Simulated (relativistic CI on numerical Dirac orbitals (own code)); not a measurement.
# Sg XXXVI: q coefficients and field-shift factors

Computed by Dirac-Coulomb-Breit CI, orbitals from a KLI potential per configuration, derivatives by finite differences, unscaled Slater integrals, QED left out (own radial code, finite nucleus).

Configurations in the expansion (outside the closed core [Kr] 4d10 4f14): 5s²5p⁶5d³, 5s²5p⁶5d²5f, 5s²5p⁵5d⁴, 5s²5p⁶5d5f², 5s²5p⁶5d²6s, 5s5p⁶5d⁴, 5s²5p⁶5d5f6s, 5s²5p⁶5d²6p. Levels of other configurations are missing.

With x = (α/α₀)² − 1 an excitation energy changes as ω = ω₀ + qx; K = 2q/ω₀ is the relative enhancement. Terms are leading LS components, so labels can repeat. The field-shift factor is F = δν/δ⟨r²⟩ for the transition from the lowest level.

Lowest level 5s²5p⁶5d³ ⁴F3/2.

```
           Level  ω₀ (cm⁻¹)  q (cm⁻¹)      K  F (GHz/fm²)
 5s²5p⁶5d³ ⁴F5/2     207306    232700   2.24         56.8
 5s²5p⁶5d³ ⁴P3/2     220363    230700   2.09         56.4
 5s²5p⁶5d³ ⁴P1/2     233866    231600   1.98         56.5
 5s²5p⁶5d³ ²G7/2     235209    234400   1.99           58
 5s²5p⁶5d³ ²H9/2     236298    231200   1.96         59.3
 5s²5p⁶5d³ ²D5/2     291804    238600   1.64         59.9
 5s²5p⁶5d³ ⁴F7/2     436868    463600   2.12          115
 5s²5p⁶5d³ ⁴F9/2     451158    465800   2.07          117
 5s²5p⁶5d³ ⁴P3/2     458125    465200   2.03          113
 5s²5p⁶5d³ ²P1/2     465772    465100      2          117
 5s²5p⁶5d³ ⁴P5/2     468010    462300   1.98          110
5s²5p⁶5d³ ²H11/2     476703    464500   1.95          120
 5s²5p⁶5d³ ²D5/2     492435    468800    1.9          114
 5s²5p⁶5d³ ²F7/2     494298    463800   1.88          116
 5s²5p⁶5d³ ²D3/2     540471    468100   1.73          121
 5s²5p⁶5d³ ²G9/2     679174    698400   2.06          174
 5s²5p⁶5d³ ²P3/2     708255    696800   1.97          174
 5s²5p⁶5d³ ²D5/2     732904    694900    1.9          177
5s²5p⁵5d⁴ ⁴P°3/2    1177562     82750  0.141          143
5s²5p⁵5d⁴ ⁶D°5/2    1362125    315400  0.463          200
5s²5p⁵5d⁴ ⁴P°1/2    1386105    315800  0.456          194
5s²5p⁵5d⁴ ⁴D°7/2    1389167    317500  0.457          202
5s²5p⁵5d⁴ ²D°3/2    1391286    311000  0.447          200
```

At this charge energies of transitions that change n are usually good to better than 1 %, and those within a shell (Δn = 0) to a few per cent. Terms inside the open d or f shell come out 10 to 20 % too wide with unscaled integrals.
